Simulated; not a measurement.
Fr69+, configuration [Ar]. All-electron calculation, scalar-relativistic Kohn-Sham, PBE, spin-unpolarised, spherical densities, point nucleus. Program: a radial shooting solver on a logarithmic mesh with Libxc functionals.

Normalised radial functions P(r) = r R(r), r in bohr:

```
   r/bohr * 2p (the largest magnitude, 4.07, reaches the edge; | marks zero)
 0.001875 |*
 0.002097 |*
 0.002327 | *
 0.002603 | *
 0.002888 | *
 0.003205 |  *
 0.003585 |  *
 0.003977 |   *
 0.004449 |    *
 0.004936 |     *
 0.005477 |      *
 0.006127 |       *
 0.006798 |        *
 0.007604 |          *
 0.008437 |           *
 0.009362 |             *
  0.01047 |                *
  0.01162 |                  *
    0.013 |                     *
  0.01442 |                        *
    0.016 |                           *
   0.0179 |                               *
  0.01986 |                                   *
  0.02204 |                                      *
  0.02465 |                                          *
  0.02735 |                                             *
  0.03059 |                                                 *
  0.03394 |                                                   *
  0.03766 |                                                     *
  0.04212 |                                                      *
  0.04674 |                                                      *
  0.05228 |                                                     *
  0.05801 |                                                  *
  0.06437 |                                               *
    0.072 |                                          *
  0.07989 |                                    *
  0.08936 |                              *
  0.09915 |                        *
     0.11 |                   *
   0.1231 |             *
   0.1365 |         *
   0.1527 |     *
   0.1695 |   *
    0.188 | *
   0.2103 |*
   0.2334 |*
    0.261 *
   0.2896 *
   0.3214 *
   0.3595 *
   0.3989 *
   0.4461 *
    0.495 *
```

2p: eigenvalue -21288 eV, 0 radial nodes, <r> = 0.0566 bohr, 90 % of the charge inside 0.0923 bohr.

Run time: the calculation behind this took 0.07 s of wall time on one thread (processor not recorded).
